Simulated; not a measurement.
Reaction (formal exchange of groups at the Si–N bond): `C[Te][SiH2]N` + SiH₄ → `C[Te][SiH2][SiH3]` + NH₃

Gas-phase electronic energies from the program, PBE0-D4/def2-TZVP geometries. CBS: MP2 limit from def2 TZ/QZ plus the TZ coupled-cluster correction, frozen cores. This one scheme is used for every species. DFT in def2-TZVPP. B3LYP here is the variant with VWN-RPA as its local correlation; programs differ in this. Elements past krypton have def2 core potentials. For Te outer-core shells are correlated without core-valence functions, which leaves a few kJ/mol of doubt a bond. One conformer a species, not always the lowest.

```tsv
level	ΔE (kcal/mol)
r2SCAN-D4	9.3
PBE	6.8
PBE0	7.9
B3LYP	11.3
SCS-MP2/def2-TZVPP	12.6
CCSD/def2-TZVPP	10.9
HF/def2-QZVPP	15.2
HF/CBS(def2)	15.2
```

**Question.** What does CCSD(T)/CBS give? (An estimate is asked.)

**Answer.** Computed: +9.9 kcal/mol. The listed levels differ from it by -0.6, -3.1, -2.0, 1.4, 2.7, 1.0, 5.3, 5.3 kcal/mol.

Largest T1 diagnostic among the species: 0.011.

From PBE to PBE0 (25 % exact exchange), in def2-TZVPP and without D4, ΔE moves by +1.2 kcal/mol. The D4 term adds −1.0 kcal/mol with B3LYP and −0.6 kcal/mol with PBE0; it sums over pairs of atoms, weighted by their polarisabilities, and B3LYP, whose exchange is more repulsive, gets the larger term. In def2-TZVPP, CCSD(T) changes the Hartree–Fock value by −4.7 kcal/mol (the triples alone add −0.7 kcal/mol) and MP2 changes it by −3.1 kcal/mol.

CCSD(T)/CBS has its own doubt, a few kJ/mol and more with outer-core shells, so smaller differences from it don't rank the levels.

Wall times of runs on species here (4 to 12 atoms): PBE0-D4/def2-TZVPP single point (4 runs), 0.45 to 4.4 s each; PBE0-D4/def2-TZVP vibrational analysis (3 runs), 7.5 s to 2.6 min each; PBE0-D4/def2-TZVP relaxation (4 runs), 2 to 46 s each; CCSD(T)/def2-TZVPP single point (4 runs), 1 s to 5.2 min each. They ran on 2 to 4 threads of various AMD EPYC and Arm Neoverse processors (where recorded). Some hosts were shared, so the times are rough. The program was a development build.
